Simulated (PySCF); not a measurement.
Geometry (Å), X unknown:
```
atom      x      y      z
  F1  -1.01  -1.30   0.37
  C2  -0.66  -0.04   0.01
  C3   0.80   0.19  -0.06
  X4   2.05  -1.00   0.23
  H5  -1.10   0.69   0.72
  H6  -1.10   0.20  -0.99
  H7   1.07   1.23  -0.33
```

Total charge 0, multiplicity 1, PBE0-D3(BJ)/def2-SVP geometry.

GIAO shieldings of the other atoms, PBE0, dyall-v2z on X and pcJ-1 elsewhere, two-component X2C with screened spin–orbit coupling, gas phase (PySCF).

```json
{"atoms": "F1", "spin-free (ppm)": "404.6", "with spin–orbit (ppm)": "407.8"}
{"atoms": "C2", "spin-free (ppm)": "84.8", "with spin–orbit (ppm)": "73.3"}
{"atoms": "C3", "spin-free (ppm)": "-98.9", "with spin–orbit (ppm)": "-78.8"}
{"atoms": "H5/H6", "spin-free (ppm)": "25.49", "with spin–orbit (ppm)": "30.53"}
{"atoms": "H7", "spin-free (ppm)": "19.18", "with spin–orbit (ppm)": "11.78"}
```

The difference holds spin–orbit coupling and the nuclei's own spin-dependent field terms, which count from fluorine on.

Task: What is X, and roughly what is its own shielding with spin–orbit coupling?

Result: X is selenium (Se); σ = -640 ppm at X4. The compound is `FCC=[Se]`, C$_{2}$H$_{3}$FSe.

Time and hardware: of two timed runs behind this (PBE0/pcJ-1 Se:dyall-v2z NMR shielding; inputs of 7 atoms), the shorter needed 40 s of wall time and the longer 2.6 min, on one thread of Arm Neoverse N1. The hosts were shared with other jobs.
